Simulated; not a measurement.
Valence configurations of the curium ion Cm+ (all share [Rn]). Method: scalar-relativistic Kohn-Sham, PBE, spin-polarised, spherical densities, point nucleus; open shells are filled with parallel spins first (spin-orbit coupling, left out, can overturn this in heavy ions); computed with a radial shooting solver on a logarithmic mesh with Libxc functionals. Order these by energy: 5f7.5 7s1.5; 5f6.5 6d0.5 7s1 7p1; 5f6 6d1 7s2; 5f7 7s1 7p1; 5f7 7s2; 5f6.5 6d0.5 7s2; 5f8 7s1; 5f7 6d1 7s1; 5f7 6d2; 5f5 6d1 7s2 7p1.

Answer. From the lowest, in eV above it: 5f7.5 7s1.5 0.000; 5f8 7s1 0.185; 5f7 7s2 0.538; 5f7 6d1 7s1 1.202; 5f7 6d2 3.211; 5f7 7s1 7p1 4.278; 5f6.5 6d0.5 7s2 4.376; 5f6.5 6d0.5 7s1 7p1 8.154; 5f6 6d1 7s2 8.882; 5f5 6d1 7s2 7p1 25.568. NIST lists [Rn] 5f7 7s2 as the ground configuration; this level of theory puts 5f7.5 7s1.5 lower, by 0.538 eV. The energies are those of spherical high-spin densities, not of single terms.

Run times: 10 timed runs behind this needed 0.4 to 0.48 s of wall time each (median 0.44 s), on one thread (processor not recorded).
